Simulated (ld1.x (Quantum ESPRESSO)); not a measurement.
# Building the ultrasoft potential for Cr (Z = 24) (PBE, scalar-relativistic).

```json
{
 "Element": "chromium",
 "Generator": "ld1.x (Quantum ESPRESSO) 7.5",
 "Type": "ultrasoft",
 "Functional": "PBE",
 "Relativity": "scalar-relativistic",
 "Frozen core": "[Ne] 3s2",
 "Valence charge": "12",
 "Reference configuration": "3p6 3d5 4s1 4p0",
 "Partial waves": "4s (bound): rcut 1.85, rcutus 2.25 bohr; 4s channel at 3.05 Ry: rcut 1.85, rcutus 2.25 bohr; 3p (bound): rcut 1.40, rcutus 1.55 bohr; 4p (bound, empty): rcut 1.40, rcutus 1.55 bohr; 3d (bound): rcut 2.25, rcutus 2.45 bohr; 3d channel at 0.25 Ry: rcut 2.25, rcutus 2.45 bohr",
 "Local potential": "all-electron potential smoothed inside 1.30 bohr (lloc = -1)",
 "Core correction": "none",
 "Augmentation charge": "PSQ, inside the norm-conserving radii"
}
```

Task: Does this generation succeed?

Result: No. ld1.x (Quantum ESPRESSO) 7.5 stopped with "run_pseudo: Errors in PS-KS equation": the pseudo-atom solver did not find the valence states with the expected number of nodes, which is the usual sign of a ghost state. Before that it printed "Warning: n=1, l=0 expected 0 nodes, found 1".

Time and hardware: the run behind this lasted 0.43 s of wall time on one thread (processor not recorded).
